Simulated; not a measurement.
`C[O][In]([OH])[F]` + HBr → `C[O][In]([OH])[Br]` + H–F  (ligand exchange at the In–F bond)

Calculated with an electronic-structure code (gas phase, PBE0-D4/def2-TZVP geometries, no zero-point term in ΔE). CCSD(T)/CBS is the MP2 limit (def2-TZVPP, def2-QZVPP) plus CCSD(T) − MP2 in def2-TZVPP, frozen cores. This one scheme is used for every species. def2 core potentials past Kr. For Br, In outer-core shells are correlated without core-valence functions, which leaves a few kJ/mol of doubt a bond. Scalar relativity is left out up to krypton. One conformer a species, not always the lowest.

```tsv
species	CCSD(T)/CBS(def2) energy (Eh)
`C[O][In]([OH])[F]`	-480.45674
HBr	-2573.91920
`C[O][In]([OH])[Br]`	-2954.01387
H–F	-100.39570
```

Problem. Work out ΔE.

Solution. ΔE = (-2954.01387) + (-100.39570) − (-480.45674) − (-2573.91920) = -0.03363 Eh = -88.3 kJ/mol.

Largest T1 diagnostic among the species: 0.017.

From PBE to PBE0 (25 % exact exchange), in def2-TZVPP and without D4, ΔE moves by −11.0 kJ/mol. The D4 term adds −5.4 kJ/mol with B3LYP and −3.1 kJ/mol with PBE0; it sums over pairs of atoms, weighted by their polarisabilities, and B3LYP, whose exchange is more repulsive, gets the larger term.

B3LYP here is the variant with VWN-RPA as its local correlation; programs differ in this.

Wall times of runs on species here (2 to 9 atoms): PBE0-D4/def2-TZVPP single point (4 runs), 0.15 to 6 s each on 2 to 4 threads; MP2/def2-QZVPP single point (2 runs), 4.2 to 18 s each on 2 to 4 threads, plus one NVIDIA H100 GPU for one of the runs. They ran on AMD EPYC 7R13 or Arm Neoverse V1 (where recorded). Some hosts and some GPUs were shared, and the program was a development build.
